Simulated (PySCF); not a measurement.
Screening by computed properties: pick the candidate that meets the target.

Species are written as SMILES; each is one conformer at its optimised geometry, gas phase, non-relativistic unless stated; the electronic structure was computed with PySCF and density fitting.

The conformers computed, where there is a choice (atom-mapped SMILES and torsion angles):
- `[CH3:1][CH:2]([CH3:3])[O:4][SiH2:5][SiH:6]([F:7])[F:8]`: C1–C2–O4–Si5 -83°, C2–O4–Si5–Si6 -179°, O4–Si5–Si6–F7 -153°
- `[CH2:1]=[CH:2][c:3]1[cH:4][cH:5][c:6]([C:7]([CH3:8])=[O:9])[cH:10][cH:11]1`: C1–C2–C3–C4 179°, C5–C6–C7–C8 1°
- `[CH2:1]=[CH:2][CH2:3][SiH2:4][SH:5]`: C1–C2–C3–Si4 -102°, C2–C3–Si4–S5 59°, H–S5–Si4–C3 -25°
- `[CH3:1][SiH2:2][N:3]1[CH2:4][CH:5]([F:6])[CH2:7]1`: C1–Si2–N3–C4 175°
- `[CH2:1]=[CH:2][Si@@H:3]([SiH2:4][SiH3:5])[SiH2:6][S:7][CH3:8]`: C1–C2–Si3–Si4 114°, C2–Si3–Si4–Si5 88°, C2–Si3–Si6–S7 -167°, Si3–Si6–S7–C8 166°

(1) Wanted: dipole moment between 3 D and 3.5 D (PBE0/pcSseg-1) and HOMO energy below -6.6 eV (PBE0/pcSseg-1), at GFN2-xTB geometries. Which candidate meets both?
A. `C=C[Si@@H]([SiH2][SiH3])[SiH2]SC`
B. `C=CC[SiH2]S`
C. `C=CC1=CC=C(C(C)=O)C=C1`
D. `CC(C)O[SiH2][SiH](F)F`
E. `FC1CN(C1)[SiH2]C`

Results:

(1) C. Computed values:
```csv
species,dipole moment,HOMO energy
FC1CN(C1)[SiH2]C,1.27 D,-6.46 eV
C=C[Si@@H]([SiH2][SiH3])[SiH2]SC,1.57 D,-6.68 eV
C=CC[SiH2]S,2.23 D,-7.14 eV
C=CC1=CC=C(C(C)=O)C=C1,3.24 D,-6.94 eV
CC(C)O[SiH2][SiH](F)F,3.85 D,-8.39 eV
```

Timing: 5 timed runs behind this (PBE0/pcSseg-1 NMR shielding; inputs of 13 to 22 atoms) took 32 s to 1.7 min of wall time each (median 55 s), on one thread of Arm Neoverse N1 (where recorded). Some hosts were shared, so the times are rough.
